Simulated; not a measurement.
All-electron atom: the potassium ion K+ in [Ar] (the NIST ground configuration). Calculated with a radial shooting solver on a logarithmic mesh with Libxc functionals: scalar-relativistic Kohn-Sham, B86b exchange with PBE correlation, spin-polarised, spherical densities, finite nucleus; Fermi nuclear charge, rms radius 3.4349 fm.

Normalised radial functions P(r) = r R(r), r in bohr:

r,3s,3p
0.002981,0.0465,0.0007
0.004273,0.0648,0.0013
0.006124,0.0892,0.0026
0.008708,0.1201,0.0050
0.01248,0.1590,0.0099
0.01789,0.2032,0.0191
0.02564,0.2458,0.0363
0.03675,0.2725,0.0669
0.05226,0.2597,0.1166
0.07491,0.1757,0.1940
0.1074,-0.0022,0.2956
0.1539,-0.2518,0.3963
0.2206,-0.4644,0.4340
0.3136,-0.4583,0.3233
0.4496,-0.1018,0.0036
0.6444,0.4914,-0.4517
0.9236,0.9352,-0.8195
1.324,0.9029,-0.8668
1.897,0.5197,-0.6042
2.698,0.1790,-0.2816
3.867,0.0309,-0.0774

3s: eigenvalue -41.487 eV, 2 radial nodes at r = 0.107, 0.481 bohr, <r> = 1.27 bohr, 90 % of the charge inside 1.91 bohr. 3p: eigenvalue -24.914 eV, 1 radial node at r = 0.451 bohr, <r> = 1.43 bohr, 90 % of the charge inside 2.22 bohr.

Run time: the run behind this took 0.18 s on one thread (processor not recorded).
